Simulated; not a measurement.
Reaction (formal exchange of groups at the Al–C bond): `[CH3][Al]([NH2])[SH]` + `FCc1ccccc1` → `[NH2][Al]([SH])[CH2]F` + `Cc1ccccc1`

Program: an electronic-structure code. Geometries: PBE0-D4/def2-TZVP. ΔE: electronic, gas phase. CBS: MP2 limit from def2 TZ/QZ plus the TZ coupled-cluster correction, frozen cores. This one scheme is used for every species. Functionals use def2-TZVPP. One conformer a species, not always the lowest.

Task: Is it downhill or uphill in electronic energy at CCSD(T)/CBS, and by how much? (Best estimate.)

Result: Computed: Uphill: ΔE = +32.6 kJ/mol.

Task: What do these levels give: r2SCAN-D4, ωB97M-V, r2SCAN, HF/def2-TZVPP, SCS-MP2/def2-TZVPP, HF/def2-QZVPP? (Estimate.)

Result: Computed: r2SCAN-D4 34.1, ωB97M-V 32.9, r2SCAN 34.1, HF/def2-TZVPP 33.4, SCS-MP2/def2-TZVPP 32.6, HF/def2-QZVPP 33.1 kJ/mol.

Largest T1 diagnostic among the species: 0.011.

From PBE to PBE0 (25 % exact exchange), in def2-TZVPP and without D4, ΔE moves by +3.1 kJ/mol.

Wall-clock times of runs on species here: PBE0-D4/def2-TZVP vibrational analysis (3 runs), 3.3 to 10 min each. They ran on 2 to 4 threads of AMD EPYC 7R13 or Arm Neoverse V1 (where recorded), plus one NVIDIA H100 GPU for one of the runs. Some shared hosts and GPUs; development build.
